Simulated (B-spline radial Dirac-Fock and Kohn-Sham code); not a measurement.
**Dipole and non-dipole photoemission parameters of At⁺ 4p3/2**

System: At⁺, configuration [Xe] 4f14 5d10 6s2 6p4; threshold 751.0 eV (orbital energy of the model). Level of theory: Dirac-Hartree-Slater photoionisation with a Latter tail; cross sections with all multipoles, angular parameters from the dipole term and its interference with E2; a radial atomic solver.

| hν (eV) | σ (kb) | β | γ | δ |
| --- | --- | --- | --- | --- |
| 800 | 179 | -0.413 | -0.322 | 0.145 |
| 992 | 148 | 0.509 | 0.111 | 0.111 |
| 1000 | ? | ? | ? | ? |
| 1280 | 112 | 0.998 | 0.356 | 0.054 |
| 1486.9 | 92.2 | 1.178 | 0.377 | 0.032 |
| 1990 | 61.1 | 1.415 | 0.278 | 0.008 |
| 2710 | 37.3 | 1.571 | 0.105 | 0.000 |
| 3250 | 27.2 | 1.634 | 0.017 | 0.001 |
| 6260 | 7.68 | 1.749 | 0.035 | 0.013 |
| 10300 | 2.57 | 1.751 | 0.496 | 0.025 |
| 13600 | 1.33 | 1.725 | 0.910 | 0.033 |
| 15000 | 1.05 | 1.712 | 1.076 | 0.037 |

**Question.** Give the values at 1000 eV.

**Answer.** σ = 147 kb, β = 0.530, γ = 0.123, δ = 0.109.

Values without a named source are computed, but for edge energies of neutral atoms, which are taken from tables.
